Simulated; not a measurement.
Input (B97M-V/def2-TZVPD):

Input:
```yaml
crystal:
  periodic: [false, false, false]
  atoms:
    - {symbol: C, position_ang: [-2.10029410, 0.93471957, 0.71740957]}
    - {symbol: C, position_ang: [-0.97293424, -0.09355503, 0.62843438]}
    - {symbol: C, position_ang: [-1.45303827, -1.38813702, -0.02964645]}
    - {symbol: C, position_ang: [0.22073271, 0.53748080, -0.13170209]}
    - {symbol: C, position_ang: [1.39460887, -0.38892293, -0.15382920]}
    - {symbol: O, position_ang: [2.55988524, 0.35029579, -0.90511020]}
    - {symbol: H, position_ang: [-2.47301529, 1.19170081, -0.27656126]}
    - {symbol: H, position_ang: [-1.77247271, 1.85290218, 1.20726320]}
    - {symbol: H, position_ang: [-2.93375491, 0.52955926, 1.29068653]}
    - {symbol: H, position_ang: [-0.63657070, -0.31978244, 1.64584677]}
    - {symbol: H, position_ang: [-2.33448794, -1.76535175, 0.48795424]}
    - {symbol: H, position_ang: [-1.73201159, -1.21722637, -1.07234679]}
    - {symbol: H, position_ang: [-0.70535993, -2.18380423, -0.00123284]}
    - {symbol: H, position_ang: [-0.08545140, 0.77574463, -1.15294460]}
    - {symbol: H, position_ang: [0.49543253, 1.46937545, 0.37394701]}
    - {symbol: H, position_ang: [1.80219480, -0.62895454, 0.82537808]}
    - {symbol: H, position_ang: [1.27239518, -1.27089580, -0.77325860]}
    - {symbol: H, position_ang: [3.41592124, -0.11692575, -0.89191872]}
    - {symbol: H, position_ang: [2.67364887, 1.27177981, -0.60592852]}
basis:
  gaussian:
    orbitals: def2-TZVPD
hamiltonian:
  xc: {name: B97M-V}
total_charge: 1
output: {forces: true}
```

Output:

```
WARN dft: RAYON_NUM_THREADS=12 ignored (pool sized by the plan → 12); use --threads N
Functional definition: B97M-V
integrals: 0.37 GiB planned
1717 factors; their error is unknown
0.58 GiB of the device are held for the grids
2.02 GiB of device memory are held for the factors and their scratch space
mean field: 3.23 GiB planned
mean field evaluation 1: about -7415.8095 eV, gradient 1.0e2 eV
mean field evaluation 2: about -7325.4653 eV, gradient 1.9e2 eV
mean field evaluation 4: about -7438.5751 eV, gradient 1.5e1 eV
mean field evaluation 8: about -7438.9881 eV, gradient 3.2e-1 eV
mean field evaluation 16: about -7438.9073 eV, gradient 4.5e-3 eV
mean field -7438.90728235 eV, -273.3748003539 hartree, gradient 6.9e-5 eV, S^2 0.000000; 0 other end points of the search recorded, 0 dependent functions left out
the calculation of the forces begins
reference -7438.90736096 eV, -273.3748032427 hartree; 25, 25 occupied and 317, 317 virtual orbitals, 1717 factors
Total energy: -7438.90736096 eV, -273.3748032427 hartree
Atom 0 at    -2.100294     0.934720     0.717410 Å, force     0.133741    -0.106769    -0.022956 eV/Å
Atom 1 at    -0.972934    -0.093555     0.628434 Å, force    -0.065413     0.004289    -0.087065 eV/Å
Atom 2 at    -1.453038    -1.388137    -0.029646 Å, force     0.052050     0.153603     0.061317 eV/Å
Atom 3 at     0.220733     0.537481    -0.131702 Å, force     0.034238    -0.145682     0.032993 eV/Å
Atom 4 at     1.394609    -0.388923    -0.153829 Å, force    -0.146631     0.059655     0.080998 eV/Å
Atom 5 at     2.559885     0.350296    -0.905110 Å, force    -0.005802     0.034412    -0.044800 eV/Å
Atom 6 at    -2.473015     1.191701    -0.276561 Å, force     0.051101    -0.035972     0.111428 eV/Å
Atom 7 at    -1.772473     1.852902     1.207263 Å, force    -0.040375    -0.115721    -0.067432 eV/Å
Atom 8 at    -2.933755     0.529559     1.290687 Å, force     0.114261     0.045956    -0.080400 eV/Å
Atom 9 at    -0.636571    -0.319782     1.645847 Å, force    -0.006936     0.017784    -0.084512 eV/Å
Atom 10 at    -2.334488    -1.765352     0.487954 Å, force     0.115346     0.055411    -0.067729 eV/Å
Atom 11 at    -1.732012    -1.217226    -1.072347 Å, force     0.032965    -0.011617     0.117302 eV/Å
Atom 12 at    -0.705360    -2.183804    -0.001233 Å, force    -0.084354     0.091030    -0.008132 eV/Å
Atom 13 at    -0.085451     0.775745    -1.152945 Å, force     0.022794    -0.020147     0.092542 eV/Å
Atom 14 at     0.495433     1.469375     0.373947 Å, force    -0.019568    -0.083582    -0.052125 eV/Å
Atom 15 at     1.802195    -0.628955     0.825378 Å, force    -0.057686     0.023545    -0.132891 eV/Å
Atom 16 at     1.272395    -1.270896    -0.773259 Å, force     0.037727     0.119806     0.080459 eV/Å
Atom 17 at     3.415921    -0.116926    -0.891919 Å, force    -0.181720     0.138038     0.068953 eV/Å
Atom 18 at     2.673649     1.271780    -0.605929 Å, force     0.014262    -0.224039     0.002052 eV/Å
Dipole moment:     1.759876     0.162832    -0.256989 e Å
```
